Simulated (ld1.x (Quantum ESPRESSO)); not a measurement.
# Mn: PAW pseudisation with PBE, fully relativistic reference atom.

```
Element                 : Mn (Z = 25)
Generator               : ld1.x (Quantum ESPRESSO) 7.5
Type                    : PAW
Functional              : PBE
Relativity              : fully relativistic
Frozen core             : [Ne]
Valence charge          : 15
Reference configuration : 3s2 3p6 3d5 4s2 4p0
Partial waves           : 3s (bound): rcut 1.15, rcutus 1.55 bohr; 4s (bound): rcut 1.15, rcutus 1.55 bohr; 3p (bound): rcut 1.25, rcutus 1.50 bohr; 4p (bound, empty): rcut 1.25, rcutus 1.50 bohr; 3d (bound): rcut 1.85, rcutus 1.95 bohr; 3d channel at 2.65 Ry: rcut 1.85, rcutus 1.95 bohr
Local potential         : all-electron potential smoothed inside 1.45 bohr (lloc = -1)
Core correction         : Bessel-smoothed model core, default radius (core density twice the valence density)
Augmentation charge     : BG, radius 1.30 bohr
```

Open shells are filled in proportion to 2j + 1 (rel_dist='average').

Calculated quality:

| Quantity | Value |
| --- | --- |
| Largest excitation error | +44 meV (all-electron minus pseudo) for 3s2 3p6 3d5 4s0 4p0, out of 7 test configurations |

The ghost test of this file was not conclusive.

Generation and tests took about 4.9 s on one core of a shared server CPU.
